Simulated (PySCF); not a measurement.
## A small calculation by hand: oscillator strength and radiative lifetime

Al(H)2(Cl)(NH3) (AlClH₅N), SMILES N.[AlH2][Cl] (of its parts, which are bonded in the computed structure), neutral, multiplicity 1.

Geometry: ωB97X-D3(BJ)/def2-TZVP.

TDDFT-ωB97X/def2-SVPD run with PySCF puts the first singlet state with f over 0.02 at 6.83 eV (vertical), with the transition dipole (0.000, 0.000, -0.349) in atomic units.

**Question.** Find the oscillator strength, the wavelength and the radiative lifetime that this transition would have in vacuum if emission retraced absorption.

**Answer.** 
|μ|² = 0.1218 au, so |μ| = 0.89 D. ΔE = 6.83/27.211 = 0.2510 hartree. f = (2/3) ΔE |μ|² = 0.020 (the program prints 0.020).
λ = 1239.84/6.83 = 182 nm; ν = 55088 cm⁻¹.
Einstein's coefficient A = 0.6670 ν² f s⁻¹ (ν in cm⁻¹) = 4.1e7 s⁻¹, so τ = 1/A = 24 ns. This state is S1. The figure is the radiative limit of this one transition; relaxation, internal conversion, crossing to triplets and a medium change what is measured.
